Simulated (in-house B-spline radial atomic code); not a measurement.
The outermost shell (largest non-relativistic mean radius) with and without relativity; Dirac values are averaged over j. Computed with a B-spline radial code for spherical atoms: non-relativistic Hartree-Fock and Dirac-Hartree-Fock, averages of the configuration (point nuclei without relativity, finite nuclei with it).

For ions that NIST doesn't list, the configuration is carried over from the isoelectronic series.

```json
{"ion": "Zn4+", "configuration": "[Ar] 3d8", "outermost shell": "3d", "radius non-relativistic (bohr)": "0.76406", "radius Dirac (bohr)": "0.7667", "radius change (%)": "0.34495", "level non-relativistic (eV)": "-87.223", "level Dirac (eV)": "-86.677", "spin-orbit splitting (eV)": "0.4524"}
{"ion": "Cd4+", "configuration": "[Kr] 4d8", "outermost shell": "4d", "radius non-relativistic (bohr)": "1.1412", "radius Dirac (bohr)": "1.1484", "radius change (%)": "0.62837", "level non-relativistic (eV)": "-72.143", "level Dirac (eV)": "-71.288", "spin-orbit splitting (eV)": "0.86323"}
{"ion": "Hg4+", "configuration": "[Xe] 4f14 5d8", "outermost shell": "5d", "radius non-relativistic (bohr)": "1.3175", "radius Dirac (bohr)": "1.3317", "radius change (%)": "1.0774", "level non-relativistic (eV)": "-66.319", "level Dirac (eV)": "-64.615", "spin-orbit splitting (eV)": "2.2611"}
{"ion": "Cn4+", "configuration": "[Rn] 5f14 6d6 7s2", "outermost shell": "7s", "radius non-relativistic (bohr)": "2.5322", "radius Dirac (bohr)": "2.0629", "radius change (%)": "-18.534", "level non-relativistic (eV)": "-42.754", "level Dirac (eV)": "-54.095", "spin-orbit splitting (eV)": "-"}
```

Cost: 8 timed runs behind this needed 0.04 to 1.8 s of wall time each (median 0.62 s), on one thread (processor not recorded).
